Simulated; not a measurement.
A set of 12 reactions (ligand exchange), with CCSD(T)/CBS values in kJ/mol:

| reaction | ΔE |
| --- | --- |
| `F[SiH](F)[AlH2]` + `[SiH3][AlH][SH]` → `[AlH2][S][AlH][SiH3]` + `F[SiH2]F` | -149.4 |
| `C=C=C[SiH2][SiH3]` + `N=C(F)F` → `FC(F)=N[SiH3]` + `C=C=C[SiH3]` | -47.5 |
| `C/C(BN)=C\F` + HCl → `NBCl` + `C/C=C\F` | -60.8 |
| `C=CS[SiH3]` + `O[SiH2][NH][AlH2]` → `[AlH2][NH][SiH2]O[SiH3]` + `C=CS` | -50.2 |
| `C[O][Sc]([OH])[OH]` + HCl → `C[O][Sc]([OH])[Cl]` + H₂O | -57.7 |
| `CB[SiH](O)[SiH3]` + `BO` → `BO[SiH](O)[SiH3]` + `BC` | -120.0 |
| `B[SeH]` + `SBS` → `BSBS` + H₂Se | 15.9 |
| `BN([SiH3])[SiH2]F` + `C=CCN` → `C=CCN[SiH3]` + `BN[SiH2]F` | -11.3 |
| `O=CC[SiH2]O` + `N[SiH2][AlH2]` → `O[SiH2]N[SiH2][AlH2]` + `CC=O` | -66.2 |
| `CB[SiH](O)[SiH3]` + `O=C(O)O` → `CBOC(=O)O` + `O[SiH2][SiH3]` | -134.9 |
| `F[SiH2][CH](F)[SnH3]` + `CO[SiH2]N` → `CO[SiH2]N[SiH2]F` + `F[CH2][SnH3]` | -84.1 |
| `Cl[SiH2][S][GeH2][Cl]` + `BNCC` → `BN(CC)[SiH2]Cl` + `[SH][GeH2][Cl]` | 19.9 |

Isolated molecules relaxed with PBE0-D4/def2-TZVP; ΔE leaves out vibrations. CCSD(T)/CBS adds triple-zeta CCSD(T) − MP2 to the extrapolated MP2 energy (def2 sets, frozen cores). This one scheme is used for every species. Double bonds are as drawn, so ΔE can hold a change between cis and trans. Functionals use def2-TZVPP. B3LYP here is the variant with VWN-RPA as its local correlation; programs differ in this. def2 core potentials past Kr. For Ge, Sc, Se, Sn outer-core shells are correlated without core-valence functions, which leaves a few kJ/mol of doubt a bond. Scalar relativity is left out up to krypton. Each species was taken in one conformer, which may not be the lowest. Close contacts that the SMILES don't draw, and that count in the energies: H···Al 2.01 Å in `[AlH2][S][AlH][SiH3]`.

Problem. Give the mean, mean absolute and largest difference (level minus CCSD(T)/CBS, kJ/mol) for: r2SCAN-D4, PBE0-D4, B3LYP-D4, ωB97X-V, B2PLYP, PBE, B3LYP, HF/def2-TZVPP, MP2/def2-TZVPP, SCS-MP2/def2-TZVPP, CCSD/def2-TZVPP, CCSD(T)/def2-TZVPP, MP2/def2-QZVPP, MP2/CBS(def2). (An estimate is asked.)

Solution. The program gave:
| level | mean | mean absolute | largest |
| --- | --- | --- | --- |
| r2SCAN-D4 | 1.9 | 4.0 | 9.1 |
| PBE0-D4 | 5.5 | 7.1 | 17.8 |
| B3LYP-D4 | 0.6 | 2.9 | 13.6 |
| ωB97X-V | 0.7 | 2.3 | 9.2 |
| B2PLYP | -1.9 | 3.9 | 10.4 |
| PBE | 9.3 | 11.0 | 27.8 |
| B3LYP | -0.1 | 5.1 | 23.9 |
| HF/def2-TZVPP | -11.3 | 14.9 | -27.0 |
| MP2/def2-TZVPP | -2.9 | 3.2 | -11.2 |
| SCS-MP2/def2-TZVPP | -4.1 | 4.6 | -11.1 |
| CCSD/def2-TZVPP | -1.5 | 3.1 | 7.9 |
| CCSD(T)/def2-TZVPP | -0.2 | 1.6 | -4.7 |
| MP2/def2-QZVPP | -3.1 | 3.4 | -12.9 |
| MP2/CBS(def2) | -2.6 | 3.7 | -14.1 |

The largest T1 diagnostic in the set is 0.016, for `C[O][Sc]([OH])[OH]` (customary mark 0.02).

CCSD(T)/CBS is a level of theory with its own doubt, and the functionals carry their triple-zeta basis error, so these figures describe this set and don't rank the functionals.

Wall-clock times of runs on species here (2 to 15 atoms): PBE0-D4/def2-TZVPP single point (46 runs), 0.2 to 15 s each on 2 to 4 threads, plus one NVIDIA H100 GPU for 3 of the runs; r2SCAN-D4/def2-TZVPP single point (46 runs), 0.45 to 14 s each on 2 to 4 threads, plus one NVIDIA H100 GPU for 3 of the runs; wB97X-V/def2-TZVPP single point (46 runs), 0.5 to 20 s each on 2 to 4 threads, plus one NVIDIA H100 GPU for 3 of the runs; MP2/def2-QZVPP single point (36 runs), 2.8 to 49 s each on 2 to 4 threads, plus one NVIDIA H100 GPU for 4 of the runs; PBE0-D4/def2-TZVP relaxation (46 runs), 0.65 s to 4.6 min each on 2 to 4 threads, plus one NVIDIA H100 GPU for 5 of the runs; PBE0-D4/def2-TZVP vibrational analysis (32 runs), 0.8 s to 4.4 min each on 2 to 4 threads. They ran on various AMD EPYC, Arm Neoverse and Intel Xeon processors (where recorded). Some hosts and some GPUs were shared, so the times are rough. The program was a development build.
